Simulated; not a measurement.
Task: The rutherfordium ion Rf2+, configuration [Rn] 5f14 7s2 (the NIST ground configuration). All-electron calculation, Dirac Kohn-Sham, BLYP, spin-unpolarised, spherical densities, point nucleus; speed of light set to 274.072 atomic units (2 times the physical value, a model run). Program: a radial shooting solver on a logarithmic mesh with Libxc functionals. Some entries of the table are withheld. Estimate them.

| orbital | occ. | eigenvalue (eV) | <r> (bohr) |
|---|---|---|---|
| 1s1/2 | 2 | -134806.5 | 0.01381 |
| 2s1/2 | 2 | -24473.43 | 0.05731 |
| 2p1/2 | 2 | (1) | 0.04776 |
| 2p3/2 | 4 | (2) | 0.05037 |
| 3s1/2 | 2 | -6432.837 | 0.1431 |
| 3p1/2 | 2 | -6081.025 | 0.1349 |
| 3p3/2 | 4 | -5787.952 | 0.1394 |
| 3d3/2 | 4 | (3) | 0.1200 |
| 3d5/2 | 6 | (4) | 0.1214 |
| 4s1/2 | 2 | -1744.920 | 0.3006 |
| 4p1/2 | 2 | -1576.363 | (5) |
| 4p3/2 | 4 | -1495.941 | (6) |
| 4d3/2 | 4 | -1191.976 | 0.2986 |
| 4d5/2 | 6 | -1172.406 | 0.3013 |
| 4f5/2 | 6 | -752.1060 | 0.2814 |
| 4f7/2 | 8 | -746.0174 | 0.2827 |
| 5s1/2 | 2 | -408.2166 | 0.6012 |
| 5p1/2 | 2 | -337.6073 | 0.6193 |
| 5p3/2 | 4 | -316.3354 | 0.6371 |
| 5d3/2 | 4 | (7) | 0.6877 |
| 5d5/2 | 6 | (8) | 0.6943 |
| 6s1/2 | 2 | -72.4831 | 1.336 |
| 6p1/2 | 2 | (9) | 1.481 |
| 6p3/2 | 4 | (10) | 1.535 |
| 5f5/2 | 6 | -46.5725 | 0.8878 |
| 5f7/2 | 8 | -45.7327 | 0.8939 |
| 7s1/2 | 2 | -17.7278 | 3.214 |

Result: 
(1) 2p1/2 eigenvalue (eV): -23760.04
(2) 2p3/2 eigenvalue (eV): -22504.83
(3) 3d3/2 eigenvalue (eV): -5156.968
(4) 3d5/2 eigenvalue (eV): -5080.242
(5) 4p1/2 <r> (bohr): 0.2979
(6) 4p3/2 <r> (bohr): 0.3062
(7) 5d3/2 eigenvalue (eV): -195.2916
(8) 5d5/2 eigenvalue (eV): -190.8543
(9) 6p1/2 eigenvalue (eV): -51.9274
(10) 6p3/2 eigenvalue (eV): -48.6196

Run time: the calculation behind this took 0.24 s (wall time) on one thread (processor not recorded).
